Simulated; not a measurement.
The numbers below are computed, except where a source is named.
Species: Kr3.5+. Configuration: [Ar] 3d10 4s2 4p(up 2.5, down 0) (fractional occupations, a model configuration). Code: a radial shooting solver on a logarithmic mesh with Libxc functionals. Model: scalar-relativistic Kohn-Sham, LDA (Slater exchange, Perdew-Wang correlation), spin-polarised, spherical densities, finite nucleus; Fermi nuclear charge, rms radius 4.1884 fm.

Unscreened Slater integrals over Kohn-Sham orbitals (hartree). They are taken over the spin-up orbitals.

F0(4p,4p): 0.55516
F2(4p,4p): 0.29538
F0(4p,4s): 0.58549
G1(4p,4s): 0.39696
F0(4p,3d): 0.71483
F2(4p,3d): 0.16260
G1(4p,3d): 0.055898
G3(4p,3d): 0.052276
F0(4p,3p): 0.71648
F2(4p,3p): 0.15827
G0(4p,3p): 0.040931
G2(4p,3p): 0.047889
F0(4s,4s): 0.62266
F0(4s,3d): 0.78899
G2(4s,3d): 0.071072
F0(4s,3p): 0.79118
G1(4s,3p): 0.059170
F0(3d,3d): 1.6536
F2(3d,3d): 0.79467
F4(3d,3d): 0.50053
F0(3d,3p): 1.6523
F2(3d,3p): 0.79362
G1(3d,3p): 0.95439
G3(3d,3p): 0.59389
F0(3p,3p): 1.6686
F2(3p,3p): 0.83643

Derived for the open shells (J is the average intra-shell exchange parameter used in DFT+U). 4p: J = F2/5 = 0.05908 hartree.

The calculation behind this took 0.2 s of wall time on one thread (processor not recorded).
